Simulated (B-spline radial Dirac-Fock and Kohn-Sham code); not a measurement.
## At⁴³⁺: scattering cross sections and density moments

System: At⁴³⁺, configuration [Kr] 4d6.

Method: Dirac-Fock orbitals of the configuration average with a finite nucleus. Computed with an atomic code on a B-spline grid.

```
Sum of ⟨r⟩                          : 8.201 bohr
Sum of ⟨r²⟩                         : 2.478 bohr²
Sum of ⟨1/r⟩                        : 612.49 per bohr
Langevin diamagnetic susceptibility : -1.96 × 10⁻⁶ cm³/mol
Lamb shielding (α²/3)Σ⟨1/r⟩         : 10870 ppm
```

Coherent scattering is the Thomson cross section weighted by f₀², without anomalous dispersion; incoherent scattering is Klein-Nishina weighted by S. The Lamb formula is the non-relativistic shielding expression. Electron correlation is left out. A dash stands where the photon energy is too low for the impulse approximation behind that column.

| hν (keV) | coherent (b) | incoherent (b) | incoherent per electron (b) |
| --- | --- | --- | --- |
| 8.0478 | 990.5 | – | – |
| 10 | 912.8 | – | – |
| 20 | 559.6 | 6.312 | 0.150 |
| 30 | 365.8 | 9.114 | 0.217 |
| 50 | 190.0 | 12.34 | 0.294 |
| 100 | 66.09 | 14.95 | 0.356 |
| 200 | 20.20 | 14.69 | 0.350 |
| 500 | 3.796 | 11.55 | 0.275 |

Incoherent scattering overtakes coherent scattering between 200 and 500 keV.
